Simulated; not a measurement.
thiourea (CH$_{4}$N$_{2}$S), singlet, at a GFN2-xTB geometry. Base run: MP2/def2-SV(P) run with an electronic-structure code.

Input for the program:
Input:
```yaml
crystal:
  periodic: [false, false, false]
  atoms:
    - {symbol: N, position_ang: [0.84063889, -1.21868002, -0.43521389]}
    - {symbol: C, position_ang: [-0.07340802, -0.30783895, -0.02671367]}
    - {symbol: N, position_ang: [-1.31379611, -0.76552040, 0.26302879]}
    - {symbol: S, position_ang: [0.30715846, 1.28807913, 0.11177703]}
    - {symbol: H, position_ang: [0.67514581, -2.20504393, -0.31991705]}
    - {symbol: H, position_ang: [1.79486212, -0.90665769, -0.49376199]}
    - {symbol: H, position_ang: [-1.60346404, -1.68788922, -0.01790421]}
    - {symbol: H, position_ang: [-2.02853056, -0.07323863, 0.40872847]}
basis:
  gaussian:
    orbitals: def2-SV_P_.json
magnetization: {spin_polarized: false}
correlation: {method: mp2}
```
The basis file holds def2-SV(P) in the JSON format of the Basis Set Exchange.

Each row names what was changed in the base input (with any setting that the change needs).

```tsv
change	ΔE vs base (kcal/mol)	SCF-reference <S^2>
base	0.000	0.000
charge = 1; multiplicity = 2	181.5	0.761
charge = 0; multiplicity = 5	257.5	6.036
charge = 1; multiplicity = 4	307.7	3.788
charge = 0; multiplicity = 3	104.1	2.023
charge = 2; multiplicity = 1	569.5	0.000
reference = unrestricted	0.000	0.000
charge = -1; multiplicity = 2	79.3	0.766
```

All states are at the same geometry, so the differences are vertical. Another spin state of an ion may lie lower. Anions depend strongly on diffuse functions, and one that lies above the neutral species isn't bound at this level. A row whose <S^2> is well above S(S+1) is a mixture of spin states.
